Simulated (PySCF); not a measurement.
## Solvent effects on NMR parameters

Atom-mapped SMILES (the numbers label the heavy atoms): `[CH3:1][C@H:2]([B:3]([F:4])[F:5])[C:6]([CH3:7])([CH3:8])[CH3:9]` (H(Xn): hydrogen on atom n).

GIAO PBE0/pcSseg-1 in PySCF 2.14 on one PBE0-D3(BJ)/def2-SVP conformer, non-relativistic, equivalent nuclei averaged. Solvents enter as an IEF-PCM continuum (benzene with ε = 2.3, tetrahydrofuran with ε = 7.4) around the gas-phase geometry. Shifts are referred to TMS, BF3·OEt2, CFCl3 computed in the same medium.

In benzene, δ in ppm: C2 32.5, C6 32.5, C7/C8/C9 30.5, C1 11.0, B3 30.4, F4/F5 -63.6, H(C1) 1.00, H(C7)/H(C8)/H(C9) 0.95, H(C2) 0.79. Dipole moment 1.95 D.

**Question.** How does each δ change in the more polar medium?

**Answer.** 
```csv
atoms,environment,"Δδ, tetrahydrofuran"
C2,sp3 CH bonded to B,+0.4
C6,quaternary sp3 carbon,+0.5
C7/C8/C9,methyl carbon,+0.1
C1,methyl carbon,+0.1
B3,"boron bonded to C, 2 F",+0.3
F4/F5,fluorine bonded to B,-1.0
H(C1),hydrogen on a methyl carbon,+0.01
H(C7)/H(C8)/H(C9),hydrogen on a methyl carbon,0.00
H(C2),hydrogen on an sp3 CH bonded to B,+0.06
```

Changes are relative to benzene. The dipole moment becomes 2.08 D in tetrahydrofuran.

**Question.** Which nuclei move most (in ppm), and what does the model miss?

**Answer.** F4/F5 (fluorine bonded to B, -1.0 ppm) in tetrahydrofuran. A continuum only polarises the solute; specific hydrogen bonds, the anisotropy of aromatic solvents and changes of geometry or conformer are outside it.

Run times: of two timed runs behind this (PBE0/pcSseg-1 NMR shielding; inputs of 22 atoms), the shorter took 56 s of wall time and the longer 57 s, on one thread (processor not recorded).
